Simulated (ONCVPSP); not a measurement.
# chromium (Cr): ONCV pseudisation with PBEsol, scalar-relativistic reference atom.

| Property | Result |
| --- | --- |
| Element | chromium (Cr) |
| Generator | ONCVPSP 4.0.1 |
| Type | optimised norm-conserving Vanderbilt (ONCV) |
| Functional | PBEsol |
| Relativity | scalar-relativistic |
| Frozen core | [Ar] |
| Valence charge | 6 |
| Reference configuration | 3d5 4p1 |
| Partial waves | s scattering state at 0.34 Ha: rc 3.15 bohr, ncon 3, nbas 6, qcut 2.6 1/bohr, 1 projector; 4p: rc 3.25 bohr, ncon 4, nbas 8, qcut 3 1/bohr, 2 projectors, debl 1 Ha; 3d: rc 2.25 bohr, ncon 3, nbas 7, qcut 7.2 1/bohr, 3 projectors, debl 2.4 Ha |
| Local potential | polynomial inside 1.80 bohr (lpopt 5, dvloc0 4 Ha) |
| Core correction | Teter function, fcfact 4.75, rcfact 1.75 |

In the s channel the program set the typed energies aside and used 0.050 Ha.

All-electron outer shells of the reference configuration (PBEsol, scalar-relativistic, ld1.x):

```json
{"shell": "3p", "level (eV)": "-46.75", "outermost node (bohr)": "0.33", "outermost maximum (bohr)": "0.80"}
{"shell": "3d", "level (eV)": "-4.28", "outermost node (bohr)": "–", "outermost maximum (bohr)": "0.84"}
{"shell": "4p", "level (eV)": "-1.73", "outermost node (bohr)": "1.24", "outermost maximum (bohr)": "3.80"}
```

Question: Estimate the cutoffs (Ha) at which the residual kinetic energy of the hardest occupied pseudo-wave falls to 1 and 0.1 mHa per electron.

Answer: 19 Ha and 22 Ha.

Question: Does the potential have ghost states?

Answer: No bound ghost flagged but for a GHOST(-) flag that falls on a real empty level of the atom; no localised positive-energy state flagged.

Question: Which valence shell sets the plane-wave cutoff?

Answer: 3d: 19 Ha for 1 mHa per electron, against 1 Ha for 4p.

Its largest configuration-test error is -257 meV (3d4 4p0). 1 of 4 tests not solved or not reliable.

Time and hardware: the ONCVPSP run behind this needed 4.4 s on one thread (processor not recorded).
